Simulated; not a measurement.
Results of a calculation; reference values are marked as such.
Pa75+, configuration [Ne] 3s2 3p4. Code: a radial shooting solver on a logarithmic mesh with Libxc functionals. Model: scalar-relativistic Kohn-Sham, LB94 model potential, spin-polarised, spherical densities, finite nucleus; open shells are filled with parallel spins first (spin-orbit coupling, left out, can overturn this in heavy ions); Fermi nuclear charge, rms radius 5.6995 fm.

Radial electron density D(r) = 4 pi r^2 rho(r):

```
   r/bohr * D(r) (the largest magnitude, 157, reaches the edge; | marks zero)
0.0006118 |   *
0.0007593 |    *
0.0009424 |      *
  0.00117 |        *
  0.00144 |           *
 0.001787 |              *
 0.002218 |                  *
 0.002753 |                       *
 0.003389 |                            *
 0.004207 |                                  *
 0.005221 |                                       *
 0.006479 |                                           *
 0.008042 |                                             *
 0.009901 |                                            *
  0.01229 |                                          *
  0.01525 |                                       *
  0.01893 |                                      *
   0.0233 |                                         *
  0.02892 |                                               *
   0.0359 |                                                      *
  0.04455 |                                                      *
  0.05485 |                                             *
  0.06808 |                               *
  0.08449 |                    *
   0.1049 |                  *
   0.1291 |                   *
   0.1602 |               *
   0.1989 |       *
   0.2468 | *
   0.3039 *
   0.3771 *
   0.4681 *
```

D(r) has 3 maxima, at r = 0.00864, 0.0405, 0.124 bohr, and minima at 0.0183, 0.0984 bohr, inside which lie 1.90, 10.52 electrons.

Time and hardware: the calculation behind this took 0.13 s on one thread (processor not recorded).
